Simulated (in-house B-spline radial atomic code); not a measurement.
**Es VII (Es6+): [Xe] 4f14 5d9 5f7 6s2 6p6 8g1 (an excited or competing configuration)**

Level of theory: Dirac-Hartree-Fock, average of configuration, Fermi nucleus of rms radius 5.85048 fm; calculated with a radial B-spline atomic code at the basis-set limit.

Z_r = [3n² - l(l+1)]/(2<r>); Z_e = n√(-2ε); the last column is Slater's effective charge. Values are occupation-weighted means over j. An effective charge above Z reflects the relativistic contraction of the inner shells.

```csv
shell,electrons,ε (eV),<r> (bohr),Z_r,Z_e,Slater
1s,2,-139580,0.0122,122.94,101.29,98.70
2s,2,-27120,0.0503,119.29,89.29,94.85
2p,6,-22497,0.04777,104.66,81.33,94.85
3s,2,-7180.5,0.1314,102.76,68.92,87.75
3p,6,-5882.5,0.1362,91.75,62.38,87.75
3d,10,-4641.4,0.1263,83.12,55.41,77.85
4s,2,-2037.2,0.2836,84.62,48.95,71.25
4p,6,-1601.8,0.3056,75.26,43.40,71.25
4d,10,-1135,0.319,65.82,36.53,59.85
4f,14,-693.52,0.3097,58.12,28.56,48.45
5s,2,-567.09,0.5793,64.74,32.28,41.35
5p,6,-421.84,0.6467,56.44,27.84,41.35
5d,9,-258.2,0.7461,46.24,21.78,28.20
6s,2,-164.79,1.206,44.77,20.88,16.15
6p,6,-120.56,1.402,37.80,17.86,16.15
5f,7,-113.56,0.9541,33.02,14.44,19.90
8g,1,-10.885,11.51,7.47,7.16,-
```

The least bound orbital is 8g7/2 at -10.88 eV, and it is also the most diffuse (<r> = 11.51 bohr). The part-filled 5d shell lies below the filled 6p shell in orbital energy.

Spin-orbit splittings of the orbital energies (j = l + 1/2 above j = l - 1/2 when positive): 2p 5554 eV, 3p 1316 eV, 3d 253 eV, 4p 360 eV, 4d 64.64 eV, 4f 17.6 eV, 5p 93.05 eV, 5d 14.41 eV, 6p 20.69 eV, 5f 2.338 eV, 8g -0.008913 eV.

For the 1s electron the small component carries 15.1 % of the norm, the zero-frequency Breit interaction raises the level by 663.3 eV, self-energy by 475.5 eV, and vacuum polarisation lowers it by 132.9 eV.

The run behind this took 2.4 s (wall time) on one thread (processor not recorded).
